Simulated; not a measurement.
Ionisation ladder of uranium, from U LXVII to U LXXXVIII. Each ion is in the ground configuration listed by NIST, and IE = E(next ion) - E(this ion). All-electron calculation, scalar-relativistic Kohn-Sham, r2SCAN, spin-polarised, spherical densities, finite nucleus; open shells are filled with parallel spins first (spin-orbit coupling, left out, can overturn this in heavy ions); meta-GGA in the generalised Kohn-Sham scheme; Fermi nuclear charge, rms radius 5.8571 fm. Program: a radial shooting solver on a logarithmic mesh with Libxc functionals.

species     configuration  E (hartree)  IE, Delta-SCF (eV)  -e(HOMO) (eV)     HOMO  <r> HOMO (bohr)  IE, NIST (eV)    kind  error (eV)
U LXVII          [Ar] 3d8  -23766.5381              7815.8         7737.1  3d down            0.132           7730  theory       +85.8
U LXVIII         [Ar] 3d7  -23479.3146              7983.3         7904.5  3d down            0.131           7910  theory       +73.3
U LXIX           [Ar] 3d6  -23185.9337              8150.9         8072.2  3d down            0.131           8090  theory       +60.9
U LXX            [Ar] 3d5  -22886.3927              8384.7         8302.6    3d up            0.130           8260  theory      +124.7
U LXXI           [Ar] 3d4  -22578.2598              8559.4         8476.9    3d up            0.129           8650  theory       -90.6
U LXXII          [Ar] 3d3  -22263.7090              8734.5         8651.8    3d up            0.128           8830  theory       -95.5
U LXXIII         [Ar] 3d2  -21942.7208              8910.0         8827.2    3d up            0.128           9030  theory      -120.0
U LXXIV          [Ar] 3d1  -21615.2834              9085.5         9002.8    3d up            0.127           9210  theory      -124.5
U LXXV               [Ar]  -21281.3958             10000.8         9930.4       3p            0.141           9720  theory      +280.8
U LXXVI      [Ne] 3s2 3p5  -20913.8735             10154.7        10084.8  3p down            0.141           9870  theory      +284.7
U LXXVII     [Ne] 3s2 3p4  -20540.6968             10304.6        10237.2  3p down            0.140          10040  theory      +264.6
U LXXVIII    [Ne] 3s2 3p3  -20162.0088             10520.2        10447.3    3p up            0.140          10200  theory      +320.2
U LXXIX      [Ne] 3s2 3p2  -19775.3991             10676.9        10604.5    3p up            0.139          11410  theory      -733.1
U LXXX       [Ne] 3s2 3p1  -19383.0288             10829.8        10759.7    3p up            0.139          11600  theory      -770.2
U LXXXI          [Ne] 3s2  -18985.0425             12018.3        11962.2       3s            0.137          11990  theory       +28.3
U LXXXII         [Ne] 3s1  -18543.3783             12196.9        12140.0    3s up            0.137          12160  theory       +36.9
U LXXXIII            [Ne]  -18095.1511               26323          26126       2p           0.0524          25260  theory     +1062.6
U LXXXIV     [He] 2s2 2p5  -17127.8121               26740          26546  2p down           0.0522          25680  theory     +1060.0
U LXXXV      [He] 2s2 2p4  -16145.1362               27145          26958  2p down           0.0520          26150  theory      +995.3
U LXXXVI     [He] 2s2 2p3  -15147.5664               27745          27540    2p up           0.0516          26590  theory     +1154.6
U LXXXVII    [He] 2s2 2p2  -14127.9725               28172          27970    2p up           0.0514          31060  theory     -2887.8
U LXXXVIII   [He] 2s2 2p1  -13092.6618               28588          28392    2p up           0.0511          31640  theory     -3052.4

Reference values: NIST Atomic Spectra Database (exp. = measured, semi-emp. = semi-empirical, theory = theoretical value adopted there). The ionisation energy per charge of the ion left behind rises most, in proportion, at U LXXXIII ([Ne]), from 148.74 to 317.14 eV. Open shells are spherical and high-spin; term and fine-structure splittings are not resolved. Spin-orbit splitting is averaged out at the scalar-relativistic level.

Time and hardware: 23 timed runs behind this took 0.05 to 0.13 s of wall time each (median 0.1 s), on one thread (processor not recorded).
